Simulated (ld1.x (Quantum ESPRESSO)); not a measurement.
u(r) = r·R(r): atom against pseudo-atom (Th)

Columns: radius, all-electron u(r) and pseudo u(r) of the 6d shell (level -3.08 eV) of thorium in the configuration [Xe] 4f14 5d10 6s2 5f0 6p6 6d2 7s2 7p0; PBE, scalar-relativistic, TM semilocal scheme, ld1.x (Quantum ESPRESSO) 7.5.

| r (bohr) | all-electron | pseudo |
| --- | --- | --- |
| 0.192 | -0.0802 | -0.0014 |
| 0.385 | -0.0764 | -0.0109 |
| 0.578 | 0.2155 | -0.0355 |
| 0.770 | 0.2806 | -0.0791 |
| 0.962 | 0.1595 | -0.1429 |
| 1.155 | -0.0303 | -0.2244 |
| 1.348 | -0.2161 | -0.3164 |
| 1.540 | -0.3678 | -0.4088 |
| 1.732 | -0.4793 | -0.4913 |
| 1.925 | -0.5535 | -0.5555 |
| 2.118 | -0.5965 | -0.5966 |
| 2.310 | -0.6154 | -0.6154 |
| 2.502 | -0.6169 | -0.6169 |
| 2.695 | -0.6064 | -0.6064 |
| 2.888 | -0.5876 | -0.5876 |
| 3.080 | -0.5637 | -0.5637 |
| 3.272 | -0.5366 | -0.5366 |
| 3.465 | -0.5075 | -0.5075 |
| 3.658 | -0.4776 | -0.4776 |
| 3.850 | -0.4478 | -0.4478 |
| 4.043 | -0.4181 | -0.4181 |
| 4.235 | -0.3893 | -0.3893 |
| 4.428 | -0.3614 | -0.3614 |
| 4.620 | -0.3348 | -0.3348 |
| 4.812 | -0.3094 | -0.3094 |
| 5.005 | -0.2854 | -0.2854 |

(1) How many radial nodes do the two functions have?

(2) At about which radius was the pseudo-wave matched?

(3) Is the pseudo-wave norm-conserving?

## Answers

(1) The all-electron 6d function has n − l − 1 = 3 (the table is too coarse to show those close to the nucleus); the pseudo-wave has 0, since the states of the same l below it are removed with the core.

(2) 2.35 bohr. The columns agree to 0.0005 from 2.12 bohr on; several derivatives are matched, so the curves merge somewhat inside the radius.

(3) Yes: the TM semilocal scheme keeps the norm inside the radius equal to the all-electron one, which fixes the energy derivative of the logarithmic derivative at the level.

The calculation behind this took 2.6 s of wall time on one thread (processor not recorded).
